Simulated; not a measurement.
`FBOCF` + `N[CH2][SnH3]` → `FBN[CH2][SnH3]` + `OCF`  (ligand exchange at a B–O bond)

Program: an electronic-structure code. Geometries: PBE0-D4/def2-TZVP. ΔE: electronic, gas phase. CCSD(T)/CBS adds triple-zeta CCSD(T) − MP2 to the extrapolated MP2 energy (def2 sets, frozen cores). Functionals use def2-TZVPP. B3LYP here is the variant with VWN-RPA as its local correlation; programs differ in this. HSE06 is defined as in plane-wave codes. Elements past krypton have def2 core potentials. For Sn outer-core shells are correlated without core-valence functions, which leaves a few kJ/mol of doubt a bond. One conformer a species, not always the lowest.

```tsv
level	ΔE (kcal/mol)
BLYP-D4	-2.3
PBE0-D4	-2.2
BLYP	-1.5
B3LYP	-1.2
HSE06	-1.8
CAM-B3LYP	-0.9
HF/def2-SVP	1.0
SCS-MP2/def2-QZVPP	-0.7
```

Problem. What does CCSD(T)/CBS give? (An estimate is asked.)

Solution. The calculation gave: -1.1 kcal/mol. The listed levels differ from it by -1.2, -1.1, -0.4, -0.1, -0.7, 0.2, 2.1, 0.4 kcal/mol.

Largest T1 diagnostic among the species: 0.013.

From BLYP to BHLYP (50 % exact exchange), in def2-TZVPP and without D4, ΔE moves by +1.3 kcal/mol. In def2-TZVPP, CCSD(T) changes the Hartree–Fock value by −2.6 kcal/mol (the triples alone add −0.3 kcal/mol) and MP2 changes it by −2.9 kcal/mol.

CCSD(T)/CBS has its own doubt, a few kJ/mol and more with outer-core shells, so smaller differences from it don't rank the levels.

Wall times of runs on species here (6 to 12 atoms): BLYP-D4/def2-TZVPP single point (4 runs), 0.75 to 3.4 s each; CCSD(T)/def2-SVP single point (4 runs), 0.6 to 14 s each; PBE0-D4/def2-TZVP relaxation (4 runs), 6.5 to 98 s each; PBE0-D4/def2-TZVP vibrational analysis (4 runs), 24 s to 3.5 min each. They ran on 2 to 4 threads of Arm Neoverse N1 or Arm Neoverse V2 (where recorded). Some hosts were shared, and the program was a development build.
